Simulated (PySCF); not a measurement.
I$_{3}$Zr (SMILES [I][Zr+]([I])[I]), charge +1, singlet, geometry from GFN2-xTB (such geometries of metal compounds can be far from the true shape) (the multiplicity is a formal guess) (all electrons, no relativity).

PySCF was given this input:
```python
from pyscf import gto, scf, dft

mol = gto.Mole()
mol.atom = '''
    Zr   -0.39336319    0.40525880    0.89381686
    I    -1.84730484   -1.56262782   -0.41912409
    I     0.06718708    2.11587631   -1.24441120
    I     2.07699564   -0.85910419    0.98895652
'''
mol.basis = '3-21g'
mol.charge = 1
mol.verbose = 4
mol.build()

mf = dft.RKS(mol)
mf.xc = 'pbe'
mf.kernel()
mf.analyze()
```

### Question
Estimate the HOMO-LUMO gap that PySCF with PBE/3-21G returns for this input.

### Answer
1.68 eV

### Question
What number of basis functions does PBE/3-21G give?

### Answer
129

### Question
Give the total energy at the level PBE/3-21G.

### Answer
-24191.8657 Eh
